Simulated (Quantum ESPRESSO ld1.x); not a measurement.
Lr+, 102 electrons, occupied as [Rn] 5f14 7s2. Method: scalar-relativistic Kohn-Sham, LDA (Slater exchange, Perdew-Wang correlation), spin-polarised, spherical densities, point nucleus; computed with ld1.x of Quantum ESPRESSO 7.5.

Normalised radial functions P(r) = r R(r), r in bohr:

r	6s	7s
0.002008	0.1395	0.0459
0.002765	0.1529	0.0503
0.003777	0.1584	0.0521
0.005202	0.1500	0.0494
0.007107	0.1205	0.0397
0.009787	0.0611	0.0201
0.01337	-0.0268	-0.0088
0.01827	-0.1311	-0.0432
0.02515	-0.2161	-0.0711
0.03436	-0.2146	-0.0705
0.04732	-0.0712	-0.0233
0.06465	0.1702	0.0562
0.08903	0.3210	0.1055
0.1216	0.1371	0.0444
0.1662	-0.2891	-0.0959
0.2288	-0.4027	-0.1307
0.3126	0.1326	0.0485
0.4305	0.6257	0.2027
0.5882	0.1742	0.0327
0.81	-0.7826	-0.2702
1.107	-1.1200	-0.2557
1.512	-0.7585	0.1143
2.082	-0.2835	0.5246
2.844	-0.0596	0.6550
3.917	-0.0057	0.4839
5.351	-0.0002	0.2194
7.369	0.0000	0.0529
10.07	0.0000	0.0063

6s: eigenvalue -79.448 eV, 5 radial nodes at r = 0.0123, 0.0522, 0.135, 0.295, 0.624 bohr, <r> = 1.17 bohr, 90 % of the charge inside 1.66 bohr. 7s: eigenvalue -11.774 eV, 6 radial nodes at r = 0.0123, 0.0522, 0.135, 0.293, 0.607, 1.39 bohr, <r> = 3.15 bohr, 90 % of the charge inside 4.55 bohr.

Cost: the calculation behind this needed 1.6 s on one thread (processor not recorded).
